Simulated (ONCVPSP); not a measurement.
## PBEsol ONCV dataset for Fm, scalar-relativistic all-electron reference.

fermium, optimised norm-conserving Vanderbilt (ONCV), made with ONCVPSP 4.0.1 (PBEsol, scalar-relativistic). Core [Xe] 4f14 5d10 6s2, reference 5f12 6p6 (charge +2). Waves: s scattering state at 0.24 Ha: rc 1.70 bohr, ncon 4, nbas 8, qcut 4.1 1/bohr, 1 projector; 6p: rc 1.65 bohr, ncon 3, nbas 7, qcut 5 1/bohr, 1 projector; d scattering state at 0.13 Ha: rc 1.60 bohr, ncon 4, nbas 8, qcut 5.8 1/bohr, 2 projectors, debl 3.8 Ha; 5f: rc 1.30 bohr, ncon 4, nbas 9, qcut 11.7 1/bohr, 1 projector. Local part: polynomial inside 0.85 bohr (lpopt 5, dvloc0 0 Ha). Core correction: Teter function, fcfact 1.75, rcfact 1.65.

**Question.** Does this generation succeed?

**Answer.** No. ONCVPSP 4.0.1 stopped with "optimize: ERROR ps0norm > uunorm, code will stop": the continuity conditions at rc already need more norm inside rc than the all-electron wave has, so norm conservation cannot be met. It happened in the s channel.

The ONCVPSP run behind this lasted 0.65 s of wall time on one thread (processor not recorded).
